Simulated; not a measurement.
The numbers below are computed, except where a source is named.
Species: Pu+. Configuration: [Rn] 5f6 7s1. Code: a radial shooting solver on a logarithmic mesh with Libxc functionals. Model: scalar-relativistic Kohn-Sham, r2SCAN, spin-unpolarised, spherical densities, finite nucleus; meta-GGA in the generalised Kohn-Sham scheme; Fermi nuclear charge, rms radius 5.8948 fm.

Local quantities along the radius. ELF = 1/(1 + alpha^2) is the electron localisation function; alpha = (tau - tau_W)/tau_unif compares the Pauli kinetic energy density with that of the uniform gas; r v_xc is r times the local exchange-correlation potential (hartree bohr, multiplicative part alone); s = |grad rho|/(2 (3 pi^2)^(1/3) rho^(4/3)) is the reduced gradient; 4 pi r^2 rho is in e/bohr. tau is taken from the large components.

r (bohr),ELF,alpha,r v_xc,s,4 pi r^2 rho
0.001674,0.999,0.02805,-0.2499,0.7607,46.10
0.002324,0.999,0.03669,-0.3033,0.6956,65.64
0.003227,0.997,0.05209,-0.3670,0.6621,89.01
0.004479,0.993,0.08231,-0.4400,0.6587,112.9
0.006169,0.979,0.1464,-0.5196,0.6833,130.9
0.008563,0.914,0.3062,-0.6077,0.7286,136.7
0.01189,0.670,0.7022,-0.6134,0.7463,128.5
0.0165,0.367,1.314,-0.5819,0.6055,119.8
0.02291,0.403,1.217,-0.7085,0.3430,133.8
0.0318,0.673,0.6968,-0.9628,0.2930,170.7
0.04415,0.726,0.6141,-1.082,0.4133,184.6
0.06079,0.448,1.109,-1.027,0.4609,156.1
0.08439,0.417,1.183,-1.153,0.2259,154.3
0.1172,0.699,0.6561,-1.521,0.2851,179.7
0.1626,0.466,1.071,-1.344,0.4577,133.3
0.2258,0.414,1.189,-1.491,0.1645,115.8
0.3134,0.717,0.6276,-1.863,0.3144,125.5
0.4351,0.405,1.211,-1.424,0.5557,65.38
0.5991,0.469,1.065,-1.518,0.2913,42.67
0.8317,0.599,0.8188,-1.554,0.4628,32.33
1.155,0.389,1.254,-1.361,0.5257,17.02
1.603,0.543,0.9175,-1.348,0.5934,9.866
2.225,0.400,1.224,-1.032,1.027,3.947
3.089,0.100,2.997,-0.6814,1.484,1.066
4.288,0.143,2.450,-0.7239,1.794,0.3447
5.905,0.276,1.621,-0.4619,3.843,0.08104
8.197,0.062,3.891,0.1944,12.68,0.005819

On this mesh the ELF has minima near r = 0.019, 0.072, 0.19, 0.51, 1.2, 3.6 bohr, which separate the shells, and maxima near 0.037 (0.74), 0.12 (0.70), 0.31 (0.72), 0.71 (0.64), 1.6 (0.54), 5.9 (0.28).

Timing: the calculation behind this took 0.25 s of wall time on one thread of Arm Neoverse N1. The host was shared, so the time is rough.
